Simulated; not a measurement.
All-electron atom: the tellurium ion Te2+ in [Kr] 4d10 5s2 5p2. Method: Dirac Kohn-Sham, exchange-only PBE, spin-unpolarised, spherical densities, point nucleus; open shells fill j = l - 1/2 first; computed with a radial shooting solver on a logarithmic mesh with Libxc functionals.

X-ray form factor f0, the Fourier transform of the density (f0(0) = 50):

sin(theta)/lambda (1/angstrom),f0 (electrons)
0.05,49.279
0.1,47.333
0.15,44.657
0.2,41.734
0.25,38.867
0.3,36.178
0.4,31.415
0.5,27.442
0.6,24.237
0.8,19.809
1,16.992
1.25,14.227
1.5,11.731
2,7.942

The run behind this took 0.22 s (wall time) on one thread (processor not recorded).
